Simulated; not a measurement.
Species: HTe, net charge 0, doublet state. SMILES: [TeH]

Atoms: Te1, H2. Bonds: Te1-H2.

Optimised bond lengths (Å) and angles (degrees) at several levels: HF/def2-TZVP with the program; B3LYP-D3(BJ)/def2-TZVP with the program; PBE0/def2-TZVP with the program.

```
coordinate  HF/def2-TZVP  B3LYP-D3(BJ)/def2-TZVP  PBE0/def2-TZVP
----------  ------------  ----------------------  --------------
Te1-H2             1.646                   1.664           1.659
```
